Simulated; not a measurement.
Gas-phase electronic energies from the program, PBE0-D4/def2-TZVP geometries. CBS: MP2 limit from def2 TZ/QZ plus the TZ coupled-cluster correction, frozen cores. Functionals use def2-TZVPP. B3LYP here is the variant with VWN-RPA as its local correlation; programs differ in this. def2 core potentials past Kr. For Sn outer-core shells are correlated without core-valence functions, which leaves a few kJ/mol of doubt a bond. One conformer a species, not always the lowest.

Reaction (redistribution): `C[SiH2]B1N[SiH2]1` + `[F][SnH3]` → `C[SiH2][SnH3]` + `FB1N[SiH2]1`

Is it downhill or uphill in electronic energy at CCSD(T)/CBS, and by how much? (An estimate is asked.)

The calculation gave: Downhill: ΔE = -89.8 kJ/mol.

What do these levels give: PBE-D4, r2SCAN-D4, B3LYP-D4, PBE, r2SCAN, PBE0, B3LYP, MP2/def2-TZVPP, SCS-MP2/def2-TZVPP, HF/def2-QZVPP, MP2/def2-QZVPP, HF/CBS(def2)? (An estimate is asked.)

The program gave: PBE-D4 -92.5, r2SCAN-D4 -92.3, B3LYP-D4 -92.3, PBE -92.8, r2SCAN -92.7, PBE0 -98.0, B3LYP -92.5, MP2/def2-TZVPP -97.2, SCS-MP2/def2-TZVPP -91.4, HF/def2-QZVPP -93.0, MP2/def2-QZVPP -93.8, HF/CBS(def2) -92.5 kJ/mol.

Largest T1 diagnostic among the species: 0.014.

From PBE to PBE0 (25 % exact exchange), in def2-TZVPP and without D4, ΔE moves by −5.2 kJ/mol.

Wall times of runs on species here (5 to 13 atoms): PBE-D4/def2-TZVPP single point (4 runs), 1 to 3.2 s each; PBE0-D4/def2-TZVP vibrational analysis (3 runs), 22 to 95 s each. They ran on 2 to 4 threads of Arm Neoverse V1 or Arm Neoverse V2 (where recorded). Some hosts were shared with other jobs. The program was a development build.
